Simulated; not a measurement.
`O[SiH2]/C=C\[SiH](O)F` + `[Cl][InH2]` → `O[SiH2]/C=C\[SiH2]O` + `[F][InH][Cl]`  (redistribution)

Calculated with an electronic-structure code (gas phase, PBE0-D4/def2-TZVP geometries, no zero-point term in ΔE). CCSD(T)/CBS adds triple-zeta CCSD(T) − MP2 to the extrapolated MP2 energy (def2 sets, frozen cores). Double bonds are as drawn, so ΔE can hold a change between cis and trans. Functionals use def2-TZVPP. def2 core potentials past Kr. For In outer-core shells are correlated without core-valence functions, which leaves a few kJ/mol of doubt a bond. Each species was taken in one conformer, which may not be the lowest.

`O[SiH2]/C=C\[SiH](O)F`:

```xyz
14

O    -1.339    1.223    0.247
Si   -0.336    1.472   -1.047
C     0.998    0.178   -1.125
C     1.130   -0.883   -0.320
Si    0.031   -1.403    1.094
O    -0.058   -0.347    2.328
F    -1.445   -1.645    0.492
H    -1.988    0.518    0.161
H    -1.102    1.468   -2.322
H     0.274    2.807   -0.837
H     1.747    0.317   -1.910
H     1.981   -1.544   -0.496
H     0.492   -2.686    1.659
H    -0.385    0.525    2.076
```

`[Cl][InH2]`:

```xyz
4

Cl   -1.470   -0.026    1.476
In    0.184    0.003   -0.184
H     1.720   -0.423    0.419
H    -0.434    0.447   -1.710
```

`O[SiH2]/C=C\[SiH2]O`:

Cartesian coordinates in Å:
```
O -0.254 1.670 -1.170
Si -1.296 1.218 0.051
C -0.481 0.149 1.342
C 0.422 -0.823 1.157
Si 1.138 -1.490 -0.437
O 0.372 -0.960 -1.782
H 0.404 2.333 -0.953
H -1.796 2.439 0.740
H -2.410 0.530 -0.639
H -0.779 0.371 2.369
H 0.803 -1.322 2.053
H 1.003 -2.967 -0.418
H 2.590 -1.147 -0.436
H 0.284 -0.001 -1.878
```

`[F][InH][Cl]`:

Cartesian coordinates in Å:
```
F -0.834 -0.409 -1.631
In 0.106 -0.161 0.048
Cl -0.358 1.938 0.878
H 1.087 -1.368 0.705
```

```json
{"species": "`O[SiH2]/C=C\\[SiH](O)F`", "ωB97X-V energy (Eh)": "-909.82265"}
{"species": "`[Cl][InH2]`", "ωB97X-V energy (Eh)": "-651.48998"}
{"species": "`O[SiH2]/C=C\\[SiH2]O`", "ωB97X-V energy (Eh)": "-810.48597"}
{"species": "`[F][InH][Cl]`", "ωB97X-V energy (Eh)": "-750.78821"}
```

**Question.** Work out ΔE.

**Answer.** ΔE = (-810.48597) + (-750.78821) − (-909.82265) − (-651.48998) = 0.03845 Eh = +101.0 kJ/mol. CCSD(T)/CBS gives +100.5 kJ/mol.

Largest T1 diagnostic among the species: 0.015.

From PBE to PBE0 (25 % exact exchange), in def2-TZVPP and without D4, ΔE moves by +9.5 kJ/mol. The D4 term adds +3.2 kJ/mol with B3LYP and +1.7 kJ/mol with PBE0; it sums over pairs of atoms, weighted by their polarisabilities, and B3LYP, whose exchange is more repulsive, gets the larger term.

B3LYP here is the variant with VWN-RPA as its local correlation; programs differ in this.

Wall times of runs on species here (4 to 14 atoms): PBE0-D4/def2-TZVPP single point (4 runs), 0.8 to 51 s each on 2 to 4 threads, plus one NVIDIA H100 GPU for 2 of the runs; wB97X-V/def2-TZVPP single point (4 runs), 2.3 to 30 s each on 2 to 4 threads, plus one NVIDIA H100 GPU for 2 of the runs; PBE0-D4/def2-TZVP vibrational analysis (2 runs), 5.5 to 14 s each on 2 to 4 threads; CCSD(T)/def2-TZVPP single point (4 runs), 2 to 21 s each on 2 to 4 threads, plus one NVIDIA H100 GPU for 2 of the runs; PBE0-D4/def2-TZVP relaxation (4 runs), 4 to 77 s each on 2 to 4 threads, plus one NVIDIA H100 GPU for 2 of the runs. They ran on AMD EPYC 7R13 or Arm Neoverse V1 (where recorded). Some hosts and some GPUs were shared, and the program was a development build.
